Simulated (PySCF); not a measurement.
## A computed series M(NH2)3

Computed with PySCF 2.14.0, PBE0, def2-SVP on the ligands, density fitting, scalar-relativistic core potentials, no spin-orbit coupling, vacuum. Each member is relaxed from one template within its symmetry. Distances are means of the shortest metal–ligand contacts, charges and spins Mulliken's; removal energies are rigid, with the ligand's formal charge and no counterpoise, so too large; for an anion taken off a cation in vacuum most of it is the attraction of opposite charges, and multiply charged cations can part far more cheaply with an electron moved from ligand to metal. lcecp potentials hold a fixed number of 4f electrons in the core, out of states, spins and gaps.

```tsv
metal	basis on the metal	state	point group	M–NH2 (Å)	charge on M (e)	spin on M (e)	dipole (D)	removal of one NH2 (eV)	strongest infrared band, degenerate modes summed (cm⁻¹)	unstable modes (below −25 cm⁻¹)
Y	def2-SVP with ECP28	singlet	nearly D3h	2.152	0.83	0.00	0.01	10.75	533	0
Ce	lcecp-1-SVP with ECP47	singlet + 4f1 in core	nearly C3v	2.280	0.99	–	0.53	10.11	–	not given
Gd	lcecp-1-SVP with ECP53	singlet + 4f7 in core	C3v	2.198	0.93	–	0.38	10.53	540	0
Ho	lcecp-1-SVP with ECP56	singlet + 4f10 in core	nearly D3h	2.163	0.90	–	0.04	10.75	–	not given
Lu	lcecp-1-SVP with ECP60	singlet + 4f14 in core	Cs, nearly D3h	2.125	0.85	0.00	0.08	11.03	535	0
Cm	Stuttgart RSC 1997 with ECP60	octet	D3h	2.246	0.87	7.01	0.00	10.06	–	4
```

**Question.** What does the calculation give for Pm, lcecp-1-SVP with ECP50?

**Answer.** state: singlet + 4f4 in core, point group: D3h, M–NH2 (Å): 2.268, charge on M (e): 1.07, dipole (D): 0.00, removal of one NH2 (eV): 9.92, unstable modes (below −25 cm⁻¹): 4.
```xyz
10

Pm    0.0000    0.0000    0.0000
N     2.2679    0.0000    0.0000
H     2.8973    0.0000    0.8045
H     2.8973    0.0000   -0.8045
N    -1.1340    1.9641    0.0000
H    -1.4486    2.5091    0.8045
H    -1.4486    2.5091   -0.8045
N    -1.1340   -1.9641    0.0000
H    -1.4486   -2.5091    0.8045
H    -1.4486   -2.5091   -0.8045
```

From Ce to Lu the M–NH2 distance shrinks by 0.16 Å, the lanthanide contraction, and the energy to remove one NH2 rises by 0.92 eV.

Members with unstable modes aren't minima as they stand: saddle points kept by symmetry or, where the modes are soft, flat surfaces and noise. Moved off a saddle point of the template and relaxed again: Y, Ce, Gd, Ho, Lu. One start shape was tried for each, so a minimum needn't be the lowest isomer. Open shells may have lower solutions than those found.

Timing: 27 timed runs behind this (inputs of 10 atoms) needed 1 s to 4.7 min of wall time each (median 43 s), on 2 to 4 threads of various Arm Neoverse and Intel Xeon processors. The hosts were shared, so the times are rough.
